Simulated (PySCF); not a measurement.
Choosing a molecule for a target property.

Each SMILES stands for a single optimised conformer of the isolated species (atoms past krypton carry core potentials, spin–orbit coupling is left out). Electronic properties by PySCF.

The conformers computed, where there is a choice (atom-mapped SMILES and torsion angles):
- `[CH3:1]/[CH:2]=[CH:3]/[CH:4]=[O:5]`: C2–C3–C4–O5 -178°
- `[CH2+:1][c:2]1[cH:3][cH:4][cH:5][c:6]([C:7]([F:8])([F:9])[F:10])[cH:11]1`: C5–C6–C7–F8 -64°
- `[CH3:1][Si:2]([CH3:3])([CH3:4])[O:5][GeH3:6]`: C1–Si2–O5–Ge6 -64°
- `[CH2:1]=[C:2]=[CH:3][CH2:4][OH:5]`: C2–C3–C4–O5 -123°, H–O5–C4–C3 58°

(1) Wanted: lowest triplet excitation (Tamm–Dancoff) between 3.8 eV and 4 eV (TDA wB97X-D/def2-SVPD) and HOMO energy above -9 eV (wB97X-D/def2-SVPD), at PBE0-D3(BJ)/def2-SVP geometries. Which candidate meets both?
A. `CC[O][In]([Cl])[Cl]`
B. `C/C=C/C=O`
C. `[CH2+]c1cccc(C(F)(F)F)c1`
D. `[O]=[Tc](=[O])(=[O])[F]`
E. `C[CH2][Ti]([N](C)C)([N](C)C)[N](C)C`
F. `C[Si](C)(C)[O][GeH3]`
G. `[O+]#[C-]->[Cu][SiH3]`

(2) Wanted: lowest singlet excitation above 6.5 eV (TDDFT wB97X-D/def2-SVPD) and smallest rotational constant above 2.7 GHz (PBE0-D3(BJ)/def2-SVP), at PBE0-D3(BJ)/def2-SVP geometries. Which candidate meets both?
A. `N#CC(F)F`
B. `C/C=C/C=O`
C. `[O+]#[C-]->[Cu][SiH3]`
D. `C=C=CCO`
E. `C[Si](C)(C)[O][GeH3]`

(3) Wanted: vertical ionisation energy below 12 eV (ΔSCF wB97X-D/def2-SVPD) and HOMO–LUMO gap above 10 eV (wB97X-D/def2-SVPD), at PBE0-D3(BJ)/def2-SVP geometries. Which candidate meets both?
A. `CC[O][In]([Cl])[Cl]`
B. `C[Si](C)([O][GeH3])C`
C. `N#CC(F)F`
D. `C/C=C/C=O`

(4) Wanted: static isotropic polarisability between 40 au and 57 au (wB97X-D/def2-SVPD) and electronic spatial extent ⟨r²⟩ about the centre of nuclear charge below 1000 bohr² (wB97X-D/def2-SVPD), at PBE0-D3(BJ)/def2-SVP geometries. Which candidate meets both?
A. `C=C=CCO`
B. `c1c(cc(C(F)(F)F)cc1)[CH2+]`
C. `N#CC(F)F`
D. `C[Si](C)(C)[O][GeH3]`
E. `[O+]#[C-]->[Cu][SiH3]`
F. `C/C=C/C=O`

## Answers

(1) E. Computed values:
```csv
species,lowest triplet excitation (Tamm–Dancoff),HOMO energy
[CH2+]c1cccc(C(F)(F)F)c1,2.30 eV,-15.06 eV
[O+]#[C-]->[Cu][SiH3],3.13 eV,-8.40 eV
C/C=C/C=O,3.42 eV,-9.40 eV
[O]=[Tc](=[O])(=[O])[F],3.77 eV,-12.40 eV
C[CH2][Ti]([N](C)C)([N](C)C)[N](C)C,3.87 eV,-7.83 eV
CC[O][In]([Cl])[Cl],4.13 eV,-10.22 eV
C[Si](C)(C)[O][GeH3],6.85 eV,-9.75 eV
```

(2) A. Computed values:
```
              species  lowest singlet excitation  smallest rotational constant
[O+]#[C-]->[Cu][SiH3]                    3.43 eV                     1.384 GHz
            C/C=C/C=O                    3.92 eV                     2.074 GHz
              C=C=CCO                    5.92 eV                     2.273 GHz
 C[Si](C)(C)[O][GeH3]                    7.14 eV                     0.873 GHz
             N#CC(F)F                    7.48 eV                     3.098 GHz
```

(3) B. Computed values:
```csv
species,vertical ionisation energy,HOMO–LUMO gap
C/C=C/C=O,9.72 eV,9.51 eV
C[Si](C)([O][GeH3])C,9.82 eV,11.53 eV
CC[O][In]([Cl])[Cl],10.30 eV,9.09 eV
N#CC(F)F,13.53 eV,13.81 eV
```

(4) F. Computed values:
```csv
species,static isotropic polarisability,electronic spatial extent ⟨r²⟩ about the centre of nuclear charge
N#CC(F)F,30.4 au,361 bohr²
C/C=C/C=O,56.6 au,575 bohr²
C=C=CCO,58.2 au,549 bohr²
[O+]#[C-]->[Cu][SiH3],73.8 au,805 bohr²
c1c(cc(C(F)(F)F)cc1)[CH2+],92.7 au,1711 bohr²
C[Si](C)(C)[O][GeH3],95.0 au,1452 bohr²
```

Wall-clock times: PBE0-D3(BJ)/def2-SVP geometry optimisation (5 runs, 6 to 18 atoms), 8.7 to 86 s each on one thread; TDDFT wB97X-D/def2-SVPD (9 runs, 5 to 35 atoms), 9.7 s to 3.9 min each on 1 to 2 threads. They ran on various AMD EPYC, Arm Neoverse and Intel Xeon processors (where recorded). Each time covers all that its run computed. Some hosts were shared, so the times are rough.
